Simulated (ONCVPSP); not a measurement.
## Pseudopotential generation for Tm: ONCV, PBE, scalar-relativistic.

```
Element                 : Tm
Generator               : ONCVPSP 4.0.1
Type                    : optimised norm-conserving Vanderbilt (ONCV)
Functional              : PBE
Relativity              : scalar-relativistic
Frozen core             : [Kr] 4d10
Valence charge          : 23
Reference configuration : 4f13 5s2 5p6 6s2
Partial waves           : 5s+6s: rc 1.95 bohr, ncon 4, nbas 8, qcut 6.5 1/bohr, 2 projectors; 5p: rc 1.30 bohr, ncon 3, nbas 8, qcut 5.7 1/bohr, 2 projectors, debl 1 Ha; d scattering state at 0.05 Ha: rc 1.85 bohr, ncon 4, nbas 8, qcut 5.4 1/bohr, 1 projector; 4f: rc 0.65 bohr, ncon 3, nbas 6, qcut 19 1/bohr, 2 projectors, debl 1.3 Ha
Local potential         : polynomial inside 0.45 bohr (lpopt 5, dvloc0 3 Ha)
Core correction         : Teter function, fcfact 3.25, rcfact 1.2
```

All-electron outer shells of the reference configuration (PBE, scalar-relativistic, ld1.x):

```tsv
shell	level (eV)	outermost node (bohr)	outermost maximum (bohr)
5s	-53.37	0.59	1.10
5p	-26.90	0.63	1.26
6s	-3.87	1.49	3.33
4f	-3.09	–	0.50
```

What the tests gave:

```
Ghost test                 : ghosts flagged at negative energy: s at -1573.9 eV, s at -95.8 eV, p at -777.9 eV, d at -277.1 eV; no localised positive-energy state flagged; a true bound ghost makes a file unfit for plane-wave use
Configuration tests        : tests left out (the all-electron energies of this program are off by 10 to 40 meV for near-neutral 4f atoms)
rms error of d²Exc/dni dnj : 5.33 mHa without and 3.42 mHa with the model core
```

Generation and tests took about 5.9 s on one core of a shared server CPU.
